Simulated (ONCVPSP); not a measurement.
LDA (Perdew-Zunger) ONCV dataset for Tl (Z = 81), scalar-relativistic all-electron reference.

```json
{
  "Element": "Tl",
  "Generator": "ONCVPSP 4.0.1",
  "Type": "optimised norm-conserving Vanderbilt (ONCV)",
  "Functional": "LDA (Perdew-Zunger)",
  "Relativity": "scalar-relativistic",
  "Frozen core": "[Kr] 4d10 4f14",
  "Valence charge": "21",
  "Reference configuration": "5s2 5p6 5d10 6s1.5 6p1.5",
  "Partial waves": "5s+6s: rc 1.30 bohr, ncon 3, nbas 8, qcut 10.6 1/bohr, 3 projectors, debl 2.6 Ha; 5p+6p: rc 1.75 bohr, ncon 4, nbas 7, qcut 6.2 1/bohr, 2 projectors; 5d: rc 1.25 bohr, ncon 3, nbas 8, qcut 6.5 1/bohr, 2 projectors, debl 1.3 Ha; f scattering state at 0.21 Ha: rc 1.40 bohr, ncon 4, nbas 9, qcut 8 1/bohr, 1 projector",
  "Local potential": "polynomial inside 1.15 bohr (lpopt 5, dvloc0 3 Ha)",
  "Core correction": "none"
}
```

All-electron outer shells of the reference configuration (LDA (Perdew-Zunger), scalar-relativistic, ld1.x):

| shell | level (eV) | outermost node (bohr) | outermost maximum (bohr) |
| --- | --- | --- | --- |
| 4d | -375.90 | 0.19 | 0.39 |
| 5s | -132.29 | 0.46 | 0.80 |
| 4f | -115.41 | – | 0.36 |
| 5p | -77.25 | 0.50 | 0.90 |
| 5d | -16.56 | 0.53 | 1.11 |
| 6s | -10.49 | 1.04 | 2.05 |
| 6p | -3.00 | 1.23 | 2.84 |

Results:

- Cutoffs needed: 39 Ha and 61 Ha (the cutoffs (Ha) at which the residual kinetic energy of the hardest occupied pseudo-wave falls to 1 and 0.1 mHa per electron)
- Ghost test: no bound ghost flagged; GHOST(+) flagged for s at 502.6 eV
- Largest excitation error: -9.4 meV (all-electron minus pseudo) for 5s2 5p6 5d10 6s1 6p0, out of 4 test configurations

Generation and tests took about 3.9 s on one core of a shared server CPU.
